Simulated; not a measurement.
The numbers below are computed, except where a source is named.
Task: All-electron atom: Rf in [Rn] 5f14 6d2 7s2. Level of theory: scalar-relativistic Kohn-Sham, HCTH/407, spin-polarised, spherical densities, finite nucleus; open shells are filled with parallel spins first (spin-orbit coupling, left out, can overturn this in heavy ions); Fermi nuclear charge, rms radius 5.95 fm (estimated from 0.836 A^(1/3) + 0.57 fm) (a radial shooting solver on a logarithmic mesh with Libxc functionals). Some entries of the table are withheld. Estimate them.

| orbital | occ. | eigenvalue (hartree) | <r^2> (bohr^2) |
|---|---|---|---|
| 1s down | 1 | -5791.720 | 0.0001813 |
| 1s up | 1 | -5791.720 | 0.0001813 |
| 2s up | 1 | -1138.837 | 0.002661 |
| 2s down | 1 | -1138.836 | 0.002661 |
| 2p up | 3 | -897.8492 | 0.002576 |
| 2p down | 3 | -897.8483 | 0.002576 |
| 3s up | 1 | -298.6006 | 0.01713 |
| 3s down | 1 | -298.6005 | 0.01713 |
| 3p up | 3 | -233.4573 | 0.01948 |
| 3p down | 3 | -233.4572 | 0.01948 |
| 3d up | 5 | -187.4341 | 0.01643 |
| 3d down | 5 | -187.4336 | 0.01643 |
| 4s up | 1 | -81.42158 | 0.07712 |
| 4s down | 1 | -81.42099 | 0.07712 |
| 4p up | 3 | -60.24421 | 0.09376 |
| 4p down | 3 | -60.24363 | 0.09375 |
| 4d up | 5 | -42.69502 | 0.1011 |
| 4d down | 5 | -42.69432 | 0.1011 |
| 4f up | 7 | -25.40012 | 0.09373 |
| 4f down | 7 | -25.39952 | 0.09373 |
| 5s up | 1 | -19.30330 | 0.3079 |
| 5s down | 1 | -19.30193 | 0.3079 |
| 5p up | 3 | -12.41483 | 0.4028 |
| 5p down | 3 | -12.41401 | 0.4029 |
| 5d up | 5 | -6.27443 | 0.5354 |
| 5d down | 5 | -6.27395 | 0.5353 |
| 6s up | 1 | -2.85979 | 1.453 |
| 6s down | 1 | -2.84962 | 1.443 |
| 6p up | 3 | -1.25177 | 2.406 |
| 6p down | 3 | -1.22422 | 2.359 |
| 5f up | 7 | (1) | 1.063 |
| 5f down | 7 | (2) | 1.043 |
| 7s up | 1 | -0.23225 | 11.75 |
| 7s down | 1 | -0.18457 | 13.83 |
| 6d up | 2 | -0.09947 | 9.246 |
| 6d down | 0 | -0.05282 | 12.55 |

Result: 
(1) 5f up eigenvalue (hartree): -0.67568
(2) 5f down eigenvalue (hartree): -0.66978

Timing: the run behind this needed 0.58 s on one thread (processor not recorded).
